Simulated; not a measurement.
Consider the substitution at a C–N bond: `BN(C)CC=C` + `FC(F)(F)S` → `C=CCSC(F)(F)F` + `BNC`.

Gas-phase electronic energies from the program, PBE0-D4/def2-TZVP geometries. CCSD(T)/CBS adds triple-zeta CCSD(T) − MP2 to the extrapolated MP2 energy (def2 sets, frozen cores). Functionals use def2-TZVPP. B3LYP here is the variant with VWN-RPA as its local correlation; programs differ in this. Each species was taken in one conformer, which may not be the lowest.

```tsv
level	ΔE (kJ/mol)	difference from CCSD(T)/CBS
PBE-D4	-25.4	-3.6
r2SCAN-D4	-25.2	-3.4
PBE0-D4	-23.6	-1.8
B3LYP-D4	-23.8	-2.0
ωB97X-V	-21.8	0.0
ωB97M-V	-22.5	-0.7
B2PLYP	-24.1	-2.3
PBE	-27.1	-5.3
r2SCAN	-25.6	-3.8
PBE0	-24.9	-3.1
B3LYP	-26.4	-4.6
HF/def2-TZVPP	-23.8	-2.0
MP2/def2-TZVPP	-19.8	2.0
SCS-MP2/def2-TZVPP	-19.6	2.2
CCSD/def2-TZVPP	-17.3	4.5
CCSD(T)/def2-TZVPP	-17.5	4.3
HF/def2-QZVPP	-23.7	-1.9
MP2/def2-QZVPP	-22.2	-0.4
SCS-MP2/def2-QZVPP	-22.1	-0.3
HF/CBS(def2)	-23.7	-1.9
MP2/CBS(def2)	-24.1	-2.3
CCSD/CBS(def2)	-21.6	0.2
CCSD(T)/CBS	-21.8	0
```

Largest T1 diagnostic among the species: 0.012.

In def2-TZVPP, CCSD(T) changes the Hartree–Fock value by +6.3 kJ/mol (the triples alone add −0.2 kJ/mol) and MP2 changes it by +4.0 kJ/mol.

CCSD(T)/CBS has its own doubt, a few kJ/mol and more with outer-core shells, so smaller differences from it don't rank the levels.

Wall-clock times of runs on species here (6 to 16 atoms): PBE-D4/def2-TZVPP single point (4 runs), 0.9 to 4.9 s each on 2 to 4 threads, plus one NVIDIA H100 GPU for one of the runs; PBE0-D4/def2-TZVP vibrational analysis (3 runs), 28 s to 5.9 min each on 2 to 4 threads. They ran on various AMD EPYC and Arm Neoverse processors (where recorded). Some hosts and some GPUs were shared with other jobs. The program was a development build.
